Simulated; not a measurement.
Isoelectronic series with 24 electrons, all held in the configuration [Ar] 3d5 4s1, which need not be the ground one along the series. Calculated with a radial shooting solver on a logarithmic mesh with Libxc functionals: Dirac Kohn-Sham, LDA (Slater exchange, Perdew-Wang correlation), spin-unpolarised, spherical densities, finite nucleus; open shells fill j = l - 1/2 first; Fermi nuclear charge, rms radius of each element as measured or else 0.836 A^(1/3) + 0.57 fm. Total energies (hartree) and mean radii <r> (bohr):

\begin{tabular}{lrrrrr}
ion & E (hartree) & 3d5/2 & 3d3/2 & 4s1/2 & 3p3/2 \\ \hline
Cr & -1048.49942 & 1.519 & 1.508 & 3.397 & 0.9705 \\
Ge8+ & -2069.56409 & 0.5936 & 0.5911 & 1.381 & 0.6033 \\
Zr16+ & -3465.16384 & 0.3996 & 0.3970 & 0.9148 & 0.4326 \\
Cd24+ & -5247.69675 & 0.3037 & 0.3009 & 0.6866 & 0.3368 \\
Ba32+ & -7435.3249 & 0.2455 & 0.2424 & 0.5484 & 0.2754 \\
Gd40+ & -10052.3593 & 0.2061 & 0.2027 & 0.4545 & 0.2325 \\
Hf48+ & -13131.1048 & 0.1776 & 0.1738 & 0.3862 & 0.2008 \\
Hg56+ & -16714.6419 & 0.1560 & 0.1518 & 0.3337 & 0.1764 \\
Ra64+ & -20860.8437 & 0.1390 & 0.1344 & 0.2918 & 0.1569 \\
Cm72+ & -25651.1305 & 0.1253 & 0.1203 & 0.2573 & 0.1410 \\
Rf80+ & -31200.4677 & 0.1140 & 0.1086 & 0.2280 & 0.1278 \\
Cn88+ & -37681.1234 & 0.1045 & 0.09869 & 0.2026 & 0.1166 \\
\end{tabular}

3d5/2 drops below 4s1/2 between Cr and Ge8+. 3d3/2 drops below 4s1/2 between Cr and Ge8+.

Timing: 12 timed runs behind this took 0.07 to 0.09 s of wall time each (median 0.08 s), on one thread (processor not recorded).
